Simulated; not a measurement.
All-electron atom: Pu in [Rn] 5f6 7s1 7p1 (not the ground configuration). All-electron calculation, Dirac Kohn-Sham, PBE, spin-unpolarised, spherical densities, point nucleus; open shells fill j = l - 1/2 first. Program: a radial shooting solver on a logarithmic mesh with Libxc functionals.

X-ray form factor f0, the Fourier transform of the density (f0(0) = 94):

sin(theta)/lambda (1/angstrom),f0 (electrons)
0.05,92.182
0.1,88.317
0.15,83.911
0.2,79.310
0.25,74.731
0.3,70.387
0.4,62.788
0.5,56.557
0.6,51.320
0.8,42.886
1,36.454
1.25,30.238
1.5,25.275
2,18.342

The run behind this took 0.31 s on one thread (processor not recorded).
